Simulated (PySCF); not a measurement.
**Distorted geometries of [Bi(NC)3]2+**

[Bi(NC)3]2+ (singlet). PySCF 2.14.0, RKS BP86, Bi def2-SVP with ECP60, N def2-SVP, C def2-SVP; non-relativistic Hamiltonian with scalar-relativistic core potentials where named; density fitting; no spin-orbit coupling. Relaxed geometry:

```xyz
7

Bi    0.0000    0.0000    0.0000
N     2.2739    0.0000    0.0000
C     3.4735    0.0000    0.0000
N    -1.1369    1.9693    0.0000
C    -1.7367    3.0082    0.0000
N    -1.1370   -1.9693    0.0000
C    -1.7368   -3.0081    0.0000
```

**Question.** Order these distorted geometries by energy above the relaxed one, lowest first.
A.
```xyz
7

Bi   -0.0237    0.0323    0.1544
N     2.3459    0.0045    0.1312
C     3.4923   -0.0130    0.0055
N    -1.1562    1.9527   -0.2359
C    -1.7997    2.9801    0.0027
N    -1.1189   -1.9807   -0.0316
C    -1.7397   -2.9759   -0.0264
```
B.
```xyz
7

Bi   -0.0965    0.3476   -0.0429
N     2.1667   -0.1425    0.1035
C     3.4525   -0.0511   -0.1656
N    -0.9688    2.2674    0.0439
C    -1.6574    2.7663    0.0588
N    -1.1324   -2.0940    0.1039
C    -1.7640   -3.0937   -0.1015
```
C.
```xyz
7

Bi    0.0053   -0.0119   -0.0303
N     2.2491    0.0116   -0.0072
C     3.4853   -0.0020   -0.0157
N    -1.1896    1.9543   -0.0089
C    -1.7178    3.0057    0.0667
N    -1.1269   -1.9388    0.0017
C    -1.7054   -3.0189   -0.0062
```

**Answer.** C (0.11 eV), A (0.26 eV), B (14.96 eV).

**Question.** Which forces (eV/Å) act in the one that lies 0.26 eV up?

**Answer.** 
```
Bi   0.33 -0.06 -0.06
N   -5.01  0.09  0.43
C    4.58 -0.07 -0.49
N   -1.41  2.15  0.90
C    1.47 -2.32 -0.80
N    1.32  2.34  0.11
C   -1.28 -2.13 -0.10
```
Forces carry noise of the integration grid, about 0.01 to 0.03 eV/Å.

The relaxed state isn't the lowest spin state tried at its geometry. A frequency check found unstable modes (1, the lowest at -61 cm⁻¹), so the relaxed geometry is probably a saddle point. The gap of the closed shell is small, and it wasn't tested for a lower spin-broken solution at this geometry.

Cost: 4 timed runs behind this (inputs of 7 atoms) needed 56 s to 2.5 min of wall time each, on 2 threads of Intel Xeon at 2.7 GHz. The hosts were shared with other jobs.
